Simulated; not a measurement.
Consider the redistribution: `[GeH3][SiH]1BO1` + `CN(C)[SiH3]` → `[SiH3][SiH]1BO1` + `C[N](C)[GeH3]`.

Program: an electronic-structure code. Geometries: PBE0-D4/def2-TZVP. ΔE: electronic, gas phase. CBS: MP2 limit from def2 TZ/QZ plus the TZ coupled-cluster correction, frozen cores. DFT in def2-TZVPP. B3LYP here is the variant with VWN-RPA as its local correlation; programs differ in this. HSE06 is defined as in plane-wave codes. For Ge outer-core shells are correlated without core-valence functions, which leaves a few kJ/mol of doubt a bond. Scalar relativity is left out up to krypton.

`[GeH3][SiH]1BO1`:

Z-matrix (Å, degrees):
```
Ge
Si 1 2.373
H 1 1.538 2 111.3
H 1 1.536 2 109.6 3 120.9
H 1 1.538 2 109.3 3 -119.8
B 2 1.906 1 125.4 3 -116.3
O 2 1.767 1 112.1 3 -69.8
H 2 1.487 1 112.7 3 54.5
H 6 1.190 2 165.0 1 -96.0
```

`CN(C)[SiH3]`:

```xyz
13

C     1.357   -0.564    0.072
N    -0.002   -0.099    0.190
C    -0.985   -1.071   -0.222
Si   -0.365    1.580    0.187
H     1.640   -0.791   -0.968
H     1.502   -1.479    0.660
H     2.053    0.187    0.452
H    -0.878   -1.994    0.361
H    -0.896   -1.340   -1.286
H    -1.994   -0.688   -0.056
H    -0.339    2.238   -1.158
H     0.645    2.268    1.033
H    -1.736    1.753    0.735
```

`[SiH3][SiH]1BO1`:

Z-matrix (Å, degrees):
```
Si
Si 1 2.331
H 1 1.488 2 108.5
H 1 1.486 2 109.2 3 119.1
H 1 1.488 2 111.6 3 -119.8
B 2 1.908 1 125.2 3 -123.3
O 2 1.769 1 112.1 3 -169.7
H 2 1.487 1 113.3 3 65.3
H 6 1.189 2 165.0 1 96.1
```

`C[N](C)[GeH3]`:

```xyz
13

C     0.223   -0.862    1.174
N    -0.148   -0.343   -0.121
C     0.943   -0.383   -1.065
Ge   -1.203    1.164   -0.138
H     1.037   -0.296    1.659
H     0.562   -1.900    1.078
H    -0.637   -0.858    1.849
H     1.291   -1.416   -1.191
H     1.815    0.220   -0.758
H     0.615   -0.026   -2.045
H    -2.402    0.884    0.780
H    -1.638    1.391   -1.594
H    -0.458    2.425    0.372
```

```
             level  ΔE (kJ/mol)  difference from CCSD(T)/CBS
       LDA (SPW92)         59.7                          0.3
         revPBE-D4         54.9                         -4.5
           BLYP-D4         59.9                          0.5
         r2SCAN-D4         60.4                          1.0
            B97M-V         56.5                         -2.9
           PBE0-D4         59.1                         -0.3
          B3LYP-D4         62.5                          3.1
        r2SCANh-D4         61.5                          2.1
        r2SCAN0-D4         62.9                          3.5
          HSE06-D4         59.0                         -0.4
          BHLYP-D4         65.2                          5.8
      CAM-B3LYP-D4         63.8                          4.4
           ωB97X-V         58.6                         -0.8
           ωB97M-V         64.4                          5.0
            B2PLYP         61.7                          2.3
               PBE         56.2                         -3.2
            revPBE         54.8                         -4.6
              BLYP         60.4                          1.0
              PBE0         59.3                         -0.1
             B3LYP         62.9                          3.5
           r2SCANh         61.5                          2.1
           r2SCAN0         63.0                          3.6
             HSE06         59.2                         -0.2
             BHLYP         65.6                          6.2
         CAM-B3LYP         64.1                          4.7
           LC-ωPBE         60.6                          1.2
RPA@PBE/def2-TZVPP         55.1                         -4.3
       HF/def2-SVP         60.0                          0.6
     CCSD/def2-SVP         52.6                         -6.8
  CCSD(T)/def2-SVP         51.2                         -8.2
     HF/def2-TZVPP         64.0                          4.6
    MP2/def2-TZVPP         60.1                          0.7
SCS-MP2/def2-TZVPP         59.4                          0.0
   CCSD/def2-TZVPP         59.0                         -0.4
CCSD(T)/def2-TZVPP         57.3                         -2.1
     HF/def2-QZVPP         64.8                          5.4
    MP2/def2-QZVPP         61.6                          2.2
SCS-MP2/def2-QZVPP         60.6                          1.2
     MP2/CBS(def2)         62.2                          2.8
    CCSD/CBS(def2)         61.1                          1.7
       CCSD(T)/CBS         59.4                            0
```

Largest T1 diagnostic among the species: 0.017.

In def2-TZVPP, CCSD(T) changes the Hartree–Fock value by −6.8 kJ/mol (the triples alone add −1.7 kJ/mol) and MP2 changes it by −3.9 kJ/mol. From PBE to PBE0 (25 % exact exchange), in def2-TZVPP and without D4, ΔE moves by +3.1 kJ/mol. At CCSD(T), def2-SVP lies −8.2 kJ/mol from the extrapolated value and def2-TZVPP −2.1 kJ/mol.

CCSD(T)/CBS has its own doubt, a few kJ/mol and more with outer-core shells, so smaller differences from it don't rank the levels.

Wall times of runs on species here (9 to 13 atoms): revPBE-D4/def2-TZVPP single point (4 runs), 0.7 to 2.4 s each; BHLYP-D4/def2-TZVPP single point (4 runs), 0.95 to 3.9 s each; CAM-B3LYP-D4/def2-TZVPP single point (4 runs), 1.2 to 4.1 s each; B3LYP-D4/def2-TZVPP single point (4 runs), 1.4 to 6 s each; wB97M-V/def2-TZVPP single point (4 runs), 3.1 to 15 s each; PBE0-D4/def2-TZVP vibrational analysis (4 runs), 37 s to 3.4 min each. They ran on 2 to 4 threads of various AMD EPYC, Arm Neoverse and Intel Xeon processors. The hosts were shared, and the program was a development build.
